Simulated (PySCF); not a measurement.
# Structure from NMR data

The spectra below were simulated for a compound C₆H₁₁NOSi₂.

1H NMR (400 MHz, computed): δ 4.74 (m, 2H), 4.69 (m, 2H), 4.07 (t, 2H), 3.19 (s, 2H), 2.65 (t, 2H), 0.31 (br s, 1H).

13C{1H} NMR (computed): δ 178.0 (C), 160.4 (C), 120.6 (C), 68.5 (CH2), 43.2 (CH2), 20.9 (CH2).

No solvent model, one conformer, non-relativistic Hamiltonian, fast rotation and ring inversion assumed for equivalent nuclei. Coordinates at the GFN2-xTB level; σ from GIAO-PBE0/pcSseg-1; PySCF 2.14.

References, each an isolated molecule treated in the same way: 1H and 13C against TMS.

Task: What is the structure?

Result: 
1. Rings plus π bonds: 4 (1 ring in the answer).
2. 6 carbon signals for 6 carbons: no two carbons are equivalent.
3. Carbon types of the structure: 3 × C, 3 × CH2, leaving 5 H on heteroatoms.
4. δC 178.0, 160.4: fully substituted alkene carbon.
5. δC 120.6: nitrile carbon; typical of a nitrile.
6. δC 68.5: sp3 CH2 bonded to O; the inductive effect lowers its shielding.
7. δC 43.2, 20.9: allylic sp3 CH2; saturated and bonded to C and H only.
8. δH 4.07: hydrogen on an sp3 CH2 bonded to O; its carbon carries O, an electronegative neighbour.
9. δH 3.19, 2.65: hydrogen on an allylic sp3 CH2; allylic position.
10. δH 0.31: hydrogen on an alcohol oxygen; labile proton, position sensitive to the medium.

These data were computed for SMILES N#CCC1=C(CCO)[SiH2][SiH2]1.

The data come from this structure; uniqueness wasn't tested.

Exchangeable OH/NH protons stand at their gas-phase positions; hydrogen bonding in a real sample shifts them, mostly to higher δ. Shifts are as computed. Against solution values, carbons near 30 ppm lie about +3 ppm off and those near 130 ppm about +5 ppm. Of 1211 compounds with measured shifts, 218 miss one by over three times the rms of a fit or turn the order of signals round; such compounds aren't used in these exercises. No couplings were computed; multiplicities are counted from neighbouring protons, with m where these are inequivalent, close in shift, in a saturated or five-membered ring or joined by F or P, and br s for small geminal =CH2 splittings.

Cost: the PBE0/pcSseg-1 NMR shielding run behind this (21 atoms in its input) took 1.7 min of wall time on one thread of Arm Neoverse N1, with a peak memory of 1.1 GiB. The host was shared, so the time is rough.
